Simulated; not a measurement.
Ir I, configuration [Xe] 4f14 5d7 6s2 (the NIST ground configuration).

Calculated with a radial shooting solver on a logarithmic mesh with Libxc functionals: Dirac Kohn-Sham, BLYP, spin-unpolarised, spherical densities, finite nucleus; open shells are shared between the two j in proportion to 2j + 1; Fermi nuclear charge, rms radius 5.4032 fm.

Energy parts (hartree):
part                       energy
total                 -17855.5477
kinetic                20336.8005
electron-nucleus      -44802.5544
Hartree                 6960.0513
exchange-correlation    -349.8452

Orbitals (lengths in bohr, moments of r in powers of bohr; r(max) is where P^2 peaks; r(90%) holds 90 % of the orbital's charge):
orbital,occ.,eigenvalue (hartree),<r>,<r^2>,r(max),r(90%)
1s1/2,2,-2792.594,0.01744,0.0004197,0.01082,0.0318
2s1/2,2,-488.1852,0.07297,0.006361,0.06251,0.114
2p1/2,2,-467.7985,0.06017,0.004516,0.04620,0.100
2p3/2,4,-407.9719,0.06848,0.005709,0.05335,0.111
3s1/2,2,-114.1621,0.1899,0.04140,0.1759,0.279
3p1/2,2,-104.9947,0.1801,0.03783,0.1644,0.271
3p3/2,4,-91.89618,0.1954,0.04431,0.1790,0.292
3d3/2,4,-76.53147,0.1705,0.03412,0.1397,0.265
3d5/2,6,-73.70040,0.1751,0.03590,0.1437,0.271
4s1/2,2,-24.33846,0.4233,0.2024,0.3977,0.608
4p1/2,2,-20.46521,0.4266,0.2074,0.3964,0.620
4p3/2,4,-17.36574,0.4604,0.2412,0.4268,0.669
4d3/2,4,-11.00357,0.4719,0.2579,0.4210,0.706
4d5/2,6,-10.42828,0.4832,0.2702,0.4305,0.723
5s1/2,2,-3.58663,0.9783,1.075,0.8912,1.40
5p1/2,2,-2.36845,1.064,1.282,0.9465,1.55
4f5/2,6,-2.33645,0.5315,0.3462,0.3925,0.863
4f7/2,8,-2.22180,0.5392,0.3565,0.3972,0.876
5p3/2,4,-1.86753,1.164,1.537,1.028,1.70
5d3/2,2.8,-0.28500,1.679,3.391,1.278,2.65
5d5/2,4.2,-0.24001,1.760,3.750,1.320,2.80
6s1/2,2,-0.23013,2.913,9.749,2.400,4.37

The highest occupied level is 6s1/2 at -6.262 eV. For comparison, the ionisation energy in NIST's Atomic Spectra Database is 8.967 eV (measured). In exact Kohn-Sham theory the highest level is minus the ionisation energy, but local and semilocal functionals leave it too shallow, through self-interaction and a potential that decays too fast; potentials with the right tail come closer. Summed over all electrons, <r^2> = 65.70 bohr^2, which gives a Langevin (diamagnetic) susceptibility term of -52 x 10^-6 cm^3/mol. The density falls to 0.001 e/bohr^3 at r = 4.54 bohr. The electron density at the nucleus is 1.821e+06 e/bohr^3.

Beside tabulated values, note that spin-unpolarised runs miss the spin-polarisation part of the exchange energy of open shells.

Cost: the calculation behind this took 0.16 s of wall time on one thread (processor not recorded).
